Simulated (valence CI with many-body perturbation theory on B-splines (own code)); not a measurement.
Questions on Rg LXXIX

Level of theory: relativistic CI+MBPT: five valence electrons over a frozen Dirac-Fock core [Ar] 3d10, a basis of 9 s, 9 p, 8 d, 6 f, 3 g, 1 h functions for each j, with the one-electron correlation potential Σ1 (screened to all orders), the two-electron term Σ2, the three-electron term Σ3, Breit, model QED; selected single and double excitations, second order for the rest, scaled by the run's own slope (own B-spline code, finite nucleus).

No measured spectrum was set against this ion. As an estimate, large intervals hold to a few tenths of a per cent, small ones and those within an open d or f shell to about a per cent. Among the levels kept, up to 720 cm⁻¹ of a level comes from second order outside the variational space, and about a tenth of that is noise between levels of different J, which matters for small intervals. The start configuration was taken from a lighter ion of the sequence.

Levels are named by their leading jj configuration (3d3/2^4 stands for four electrons in 3d with j = 3/2), which in mixed levels can hold well under half, so a name can repeat and another be missing.

Rates and lifetimes use the calculated energies. Strong lines usually hold to 10 to 20 %, long lifetimes can be off by a factor of two.

Q: What is the ground level?

A: (4s^2 4p1/2^2 4p3/2) J=3/2, composition 49 % 4s2.4p3 2P° + 28 % 4s2.4p3 2D° + 23 % 4s2.4p3 4S°, g = 1.325.

Q: What are the static dipole polarisabilities of the lowest levels?

A: (4s^2 4p1/2^2 4p3/2) J=3/2 0.00321 (tensor 9.5e-05) bohr³, of which the core gives 0.000283.

Q: Name the longest-lived excited levels whose lifetime is computed, and their main decay.

A: (4s^2 4p1/2 4p3/2 4d5/2) J=9/2 at 99.47 Ry lives 575 ps, mostly by E2 to (4s^2 4p1/2^2 4d5/2) J=5/2; (4s^2 4p1/2 4p3/2^2) J=1/2 at 66.86 Ry lives 234 ps, mostly by M1 to (4s^2 4p1/2^2 4p3/2) J=3/2; (4s^2 4p1/2 4p3/2^2) J=3/2 at 65.32 Ry lives 163 ps, mostly by M1 to (4s^2 4p1/2^2 4p3/2) J=3/2.

Q: Among levels below 108.27 Ry, which E1 lines absorb most strongly from the ground level?

A: to (4s^2 4p1/2 4p3/2 4d3/2) J=5/2 at 1.019 nm, f = 0.968; to (4s^2 4p1/2 4p3/2 4d3/2) J=3/2 at 1.015 nm, f = 0.958; to (4s 4p1/2^2 4p3/2^2) J=3/2 at 1.100 nm, f = 0.410.

Q: What is the ionisation energy?

A: 6436.9 eV.

Q: Where does the other parity begin?

A: At (4s^2 4p1/2^2 4d3/2) J=3/2, 21.67 Ry.

Q: How well does LS coupling describe the low levels?

A: Among the lowest 20 levels the leading LS term, summed over configurations, holds 55 % on average. For single configurations the figures are 55 % in LS and 98 % in jj coupling. Terms mix most in the J = 5/2 level at 34.64 Ry, where the leading one holds 37 %.

Time and hardware: the run behind this took 78 s of wall time on one thread of AMD EPYC 7R43 (Zen 3). The host was shared with other jobs.
